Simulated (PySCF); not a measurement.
From one molecule to another.

First species: C₈H₇F.
SMILES with atom numbers: `[CH:1]#[C:2]/[CH:3]=[C:4]([F:5])\[CH:6]=[CH:7]\[CH:8]=[CH2:9]` (hydrogens: H10 on C1; H11 on C3; H12 on C6; H13 on C7; H14 on C8; H15, H16 on C9)

Structure used (GFN2-xTB), in Å, numbered top down from 1:
```
atom  x, y, z in Å
C1    -3.2240    2.0774   -0.2660
C2    -2.9073    0.9393   -0.0406
C3    -2.5829   -0.3968    0.2294
C4    -1.3182   -0.8586    0.2588
F5    -1.1410   -2.1737    0.5351
C6    -0.1254   -0.0994    0.0264
C7     1.1166   -0.6161    0.0677
C8     2.3047    0.1565   -0.1656
C9     3.5337   -0.3555   -0.1216
H10   -3.4915    3.0721   -0.4637
H11   -3.4063   -1.0709    0.4218
H12   -0.2884    0.9469   -0.1909
H13    1.2516   -1.6671    0.2871
H14    2.1599    1.2065   -0.3852
H15    3.7028   -1.3974    0.0948
H16    4.4081    0.2458   -0.2992
```

Second species: C₈H₇F.
SMILES: `C#CC1=CC(C)=C[C@@H]1F`

Levels: CAM-B3LYP/def2-SVPD for dipole moment, HOMO energy, LUMO energy, HOMO–LUMO gap, static isotropic polarisability and electronic spatial extent ⟨r²⟩ about the centre of nuclear charge; TDDFT CAM-B3LYP/def2-SVPD for lowest singlet excitation; TDA CAM-B3LYP/def2-SVPD for lowest triplet excitation (Tamm–Dancoff); GFN2-xTB for rotational constant A and rotational constant C. Geometries: GFN2-xTB. Each structure is a single optimised conformer of the isolated species, non-relativistic unless stated; the electronic structure was computed with PySCF and density fitting.

The conformers computed, where there is a choice (atom-mapped SMILES and torsion angles):
- `[CH:1]#[C:2]/[CH:3]=[C:4]([F:5])\[CH:6]=[CH:7]\[CH:8]=[CH2:9]`: C3–C4–C6–C7 180°, C6–C7–C8–C9 180°

**Question.** Which has the higher HOMO–LUMO gap?

**Answer.** The second: 6.84 eV against 6.38 eV, a difference of 0.46 eV.

**Question.** Which of the two has the higher LUMO energy, and by how much?

**Answer.** The second: -0.78 eV against -1.11 eV, a difference of 0.33 eV.

**Question.** Which has the higher HOMO energy?

**Answer.** The first: -7.49 eV against -7.62 eV, a difference of 0.13 eV.

**Question.** Which has the higher ⟨r²⟩?

**Answer.** The first: 1702 bohr² against 1272 bohr², a difference of 430 bohr².

**Question.** Which has the higher rotational constant C?

**Answer.** The second: 0.889 GHz against 0.626 GHz, a difference of 0.263 GHz.

**Question.** Which of the two has the higher S1 energy, and by how much?

**Answer.** The first: 4.29 eV against 3.99 eV, a difference of 0.30 eV.

**Question.** Which of the two has the higher static isotropic polarisability, and by how much?

**Answer.** The first: 120.3 au against 95.2 au, a difference of 25.1 au.

**Question.** Which has the higher dipole moment?

**Answer.** The second: 2.53 D against 1.53 D, a difference of 1.00 D.

On the first: No computed singlet falls in the visible range (750 to 380 nm, 1.65 to 3.26 eV); S1 lies 1.03 eV above its blue end. S1 lies 2.09 eV below the HOMO–LUMO gap; its leading configuration is HOMO→LUMO, weight 0.97.

On the second: In atomic units the dipole is 1.00 e·bohr (1 au = 2.5417 D). The principal polarisabilities are 59.8, 87.8 and 137.9 au; their mean is the isotropic value.

Time and hardware: of two timed runs behind this (TDDFT CAM-B3LYP/def2-SVPD; inputs of 16 atoms), the shorter took 48 s of wall time and the longer 80 s, on one thread of Arm Neoverse V1 (where recorded). Some hosts were shared with other jobs.
